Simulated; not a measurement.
Consider the formal exchange of groups at the Si–Te bond: `S[SiH2][TeH]` + `OC(F)CF` → `OC(F)[SiH2]S` + `FC[TeH]`.

Computed with an electronic-structure code on PBE0-D4/def2-TZVP structures; ΔE is electronic, products minus reactants. CBS: MP2 limit from def2 TZ/QZ plus the TZ coupled-cluster correction, frozen cores. Functionals use def2-TZVPP. B3LYP here is the variant with VWN-RPA as its local correlation; programs differ in this. def2 core potentials past Kr. For Te outer-core shells are correlated without core-valence functions, which leaves a few kJ/mol of doubt a bond. Each species was taken in one conformer, which may not be the lowest.

`S[SiH2][TeH]`:

```xyz
7

S    -2.084    0.185   -0.508
Si   -0.189    0.287    0.464
Te    1.210   -1.655   -0.241
H    -1.566    0.176   -1.749
H     0.561    1.528    0.151
H    -0.533    0.259    1.906
H     2.601   -0.780   -0.022
```

`OC(F)CF`:

Cartesian coordinates in Å:
```
O 0.342 1.354 0.721
C -0.062 0.606 -0.348
F -1.405 0.822 -0.605
C 0.145 -0.877 -0.132
F -0.352 -1.223 1.110
H 0.011 0.931 1.523
H 0.492 0.949 -1.227
H 1.213 -1.108 -0.149
H -0.383 -1.455 -0.893
```

`OC(F)[SiH2]S`:

Cartesian coordinates in Å:
```
O 1.046 -0.849 -1.235
C 0.181 0.202 -1.077
F 0.895 1.395 -0.891
Si -0.948 0.001 0.456
S 0.347 -0.634 2.037
H 1.370 -1.114 -0.362
H -0.362 0.316 -2.020
H -1.650 1.268 0.772
H -1.904 -1.113 0.255
H 1.026 0.528 2.066
```

`FC[TeH]`:

```xyz
6

F     0.644   -1.415   -0.446
C     0.418   -0.297    0.312
Te   -1.557    0.501    0.064
H     1.138    0.473    0.038
H     0.516   -0.555    1.368
H    -1.158    1.293   -1.336
```

CCSD(T)/CBS gives +1.13 eV.

(1) Another level gave +1.04 eV. Which?
A. HF/def2-TZVPP
B. r2SCAN-D4/def2-TZVPP
C. B3LYP-D4/def2-TZVPP
D. PBE0/def2-TZVPP

Largest T1 diagnostic among the species: 0.012.

Results:

(1) C. B3LYP-D4 1.04, PBE0 1.15, r2SCAN-D4 1.10, HF/def2-TZVPP 1.36 eV.

From PBE to PBE0 (25 % exact exchange), in def2-TZVPP and without D4, ΔE moves by +0.14 eV. In def2-TZVPP, CCSD(T) changes the Hartree–Fock value by −0.24 eV (the triples alone add −0.04 eV) and MP2 changes it by −0.19 eV.

CCSD(T)/CBS has its own doubt, a few kJ/mol and more with outer-core shells, so smaller differences from it don't rank the levels.

Wall-clock times of runs on species here (6 to 10 atoms): PBE0-D4/def2-TZVPP single point (4 runs), 1.4 to 3.5 s each on 2 to 4 threads; B3LYP-D4/def2-TZVPP single point (4 runs), 1.7 to 5.5 s each on 2 to 4 threads; r2SCAN-D4/def2-TZVPP single point (4 runs), 1.9 to 6.5 s each on 2 to 4 threads; PBE0-D4/def2-TZVP relaxation (4 runs), 10 to 40 s each on 2 to 4 threads; CCSD(T)/def2-TZVPP single point (4 runs), 25 s to 2.3 min each on 2 to 4 threads; PBE0-D4/def2-TZVP vibrational analysis (3 runs), 39 s to 1.9 min each on 2 threads. They ran on various Arm Neoverse and Intel Xeon processors. The hosts were shared, so the times are rough. The program was a development build.
